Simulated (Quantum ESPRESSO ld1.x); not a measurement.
Input file for ld1.x (Quantum ESPRESSO 7.5):

```
 &input
    zed=86.0,
    iswitch=1,
    rel=2,
    dft='RXC-VWN',
    config='[Ar] 3d10 4s2 4p5 4d10 4f14 5f1',
    rel_dist='average',
    verbosity='high',
    lsmall=.true.,
    prefix='ld1',
    max_out_wfc=37,
    file_charge='ld1.rho',
 /
```

Command: `OMP_NUM_THREADS=1 ld1.x < ld1.in > ld1.out`

Output (excerpt):

```
     Program LD1 v.7.5 starts

     --------------------------- All-electron run ----------------------------

     dirac relativistic calculation

     atomic number is 86.00
     dft =RXC-VWN   lsd =0 sic =0 latt =0  beta=0.20 tr2=1.0E-14
     Exchange-correlation= RXC-VWN
                           (   3   2   0   0   0   0   0)
     mesh =2133 r(mesh) =  99.64887 a.u. xmin = -8.00 dx = 0.00800
     1 Ry =  13.60569312 eV, c = 137.03599908

     n l j   nl                  e(Ry)          e(Ha)          e(eV)
     Spin orbit split results
     1 0 0.5 1S 1( 2.00)   -7238.009288057   -3619.004644028 -98478.1331947
     2 0 0.5 2S 1( 2.00)   -1362.348701873    -681.174350937 -18535.6983642
     2 1 0.5 2P 1( 2.00)   -1313.594707535    -656.797353767 -17872.3664787
     2 1 1.5 2P 1( 4.00)   -1114.020882979    -557.010441490 -15157.0262664
     3 0 0.5 3S 1( 2.00)    -373.422520402    -186.711260201  -5080.6722178
     3 1 0.5 3P 1( 2.00)    -351.252470688    -175.626235344  -4779.0333249
     3 1 1.5 3P 1( 4.00)    -305.897721378    -152.948860689  -4161.9505241
     3 2 1.5 3D 1( 4.00)    -269.949570867    -134.974785433  -3672.8510199
     3 2 2.5 3D 1( 6.00)    -260.366947454    -130.183473727  -3542.4727864
     4 0 0.5 4S 1( 2.00)    -127.077867070     -63.538933535  -1728.9824621
     4 1 0.5 4P 1( 1.67)    -117.237507509     -58.618753754  -1595.0975497
     4 1 1.5 4P 1( 3.33)    -105.484263731     -52.742131865  -1435.1865216
     4 2 1.5 4D 1( 4.00)     -89.512180105     -44.756090053  -1217.8752533
     4 2 2.5 4D 1( 6.00)     -87.257351106     -43.628675553  -1187.1967419
     4 3 2.5 4F 1( 6.00)     -66.264166676     -33.132083338   -901.5699168
     4 3 3.5 4F 1( 8.00)     -65.686513998     -32.843256999   -893.7105518
     5 3 2.5 5F 1( 0.43)     -36.629666476     -18.314833238   -498.3720013
     5 3 3.5 5F 1( 0.57)     -36.452706302     -18.226353151   -495.9643354
     Averaged results
     1 0     1S 1( 2.00)   -7238.009288057   -3619.004644028 -98478.1331947
     2 0     2S 1( 2.00)   -1362.348701873    -681.174350937 -18535.6983642
     2 1     2P 1( 6.00)   -1180.545491165    -590.272745582 -16062.1396705
     3 0     3S 1( 2.00)    -373.422520402    -186.711260201  -5080.6722178
     3 1     3P 1( 6.00)    -321.015971148    -160.507985574  -4367.6447910
     3 2     3D 1(10.00)    -264.199996819    -132.099998409  -3594.6240798
     4 0     4S 1( 2.00)    -127.077867070     -63.538933535  -1728.9824621
     4 1     4P 1( 5.00)    -109.402011657     -54.701005828  -1488.4901976
     4 2     4D 1(10.00)     -88.159282706     -44.079641353  -1199.4681464
     4 3     4F 1(14.00)     -65.934079431     -32.967039716   -897.0788511
     5 3     5F 1( 1.00)     -36.528546377     -18.264273188   -496.9961922

     final scf error:  6.8E-15 reached in  28 iterations

     Etot =  -46460.035882 Ry,  -23230.017941 Ha, -632120.990697 eV

     Ekin =   54968.406571 Ry,   27484.203285 Ha,  747883.271264 eV
     Encl = -115157.733210 Ry,  -57578.866605 Ha,-1566800.778795 eV
     Eh   =   14389.907448 Ry,    7194.953724 Ha,  195784.664801 eV
     Exc  =    -660.616691 Ry,    -330.308345 Ha,   -8988.147968 eV

     normalization and overlap integrals

     s(1S/1S) =  1.000000  <r> =   0.0151  <r2> =    0.0003  r(max) =   0.0091
     LC norm =  0.89168473 + SC norm =  0.10831527 =  1.00000000
     s(2S/2S) =  1.000000  <r> =   0.0627  <r2> =    0.0047  r(max) =   0.0536
     LC norm =  0.97476274 + SC norm =  0.02523726 =  1.00000000
     s(2P/2P) =  1.000000  <r> =   0.0512  <r2> =    0.0033  r(max) =   0.0395
     LC norm =  0.97467849 + SC norm =  0.02532151 =  1.00000000
     s(2P/2P) =  1.000000  <r> =   0.0606  <r2> =    0.0045  r(max) =   0.0472
     LC norm =  0.97801977 + SC norm =  0.02198023 =  1.00000000
     s(3S/3S) =  1.000000  <r> =   0.1628  <r2> =    0.0305  r(max) =   0.1516
     LC norm =  0.99140541 + SC norm =  0.00859459 =  1.00000000
     s(3P/3P) =  1.000000  <r> =   0.1534  <r2> =    0.0275  r(max) =   0.1411
     LC norm =  0.99145385 + SC norm =  0.00854615 =  1.00000000
     s(3P/3P) =  1.000000  <r> =   0.1704  <r2> =    0.0337  r(max) =   0.1566
     LC norm =  0.99243680 + SC norm =  0.00756320 =  1.00000000
     s(3D/3D) =  1.000000  <r> =   0.1473  <r2> =    0.0255  r(max) =   0.1212
     LC norm =  0.99253097 + SC norm =  0.00746903 =  1.00000000
     s(3D/3D) =  1.000000  <r> =   0.1524  <r2> =    0.0271  r(max) =   0.1251
     LC norm =  0.99278748 + SC norm =  0.00721252 =  1.00000000
     s(4S/4S) =  1.000000  <r> =   0.3538  <r2> =    0.1413  r(max) =   0.3374
     LC norm =  0.99690593 + SC norm =  0.00309407 =  1.00000000
     s(4P/4P) =  1.000000  <r> =   0.3527  <r2> =    0.1415  r(max) =   0.3348
     LC norm =  0.99699788 + SC norm =  0.00300212 =  1.00000000
     s(4P/4P) =  1.000000  <r> =   0.3857  <r2> =    0.1687  r(max) =   0.3656
     LC norm =  0.99736474 + SC norm =  0.00263526 =  1.00000000
     s(4D/4D) =  1.000000  <r> =   0.3829  <r2> =    0.1685  r(max) =   0.3540
     LC norm =  0.99754779 + SC norm =  0.00245221 =  1.00000000
     s(4D/4D) =  1.000000  <r> =   0.3927  <r2> =    0.1770  r(max) =   0.3626
     LC norm =  0.99763803 + SC norm =  0.00236197 =  1.00000000
     s(4F/4F) =  1.000000  <r> =   0.3810  <r2> =    0.1688  r(max) =   0.3115
     LC norm =  0.99794621 + SC norm =  0.00205379 =  1.00000000
     s(4F/4F) =  1.000000  <r> =   0.3856  <r2> =    0.1727  r(max) =   0.3140
     LC norm =  0.99798180 + SC norm =  0.00201820 =  1.00000000
     s(5F/5F) =  1.000000  <r> =   0.8603  <r2> =    0.8409  r(max) =   0.8468
     LC norm =  0.99921954 + SC norm =  0.00078046 =  1.00000000
     s(5F/5F) =  1.000000  <r> =   0.8654  <r2> =    0.8509  r(max) =   0.8536
     LC norm =  0.99922562 + SC norm =  0.00077438 =  1.00000000

     LC charge = 59.38344362 + SC charge =  0.61655638 = 60.00000000

     ------------------------ End of All-electron run ------------------------
```

Run on one thread of a shared host, so times are rough (Intel(R) Xeon(R) Processor @ 2.60GHz): 0.61 s of CPU time, 0.92 s wall, 28 iterations on 2133 mesh points.
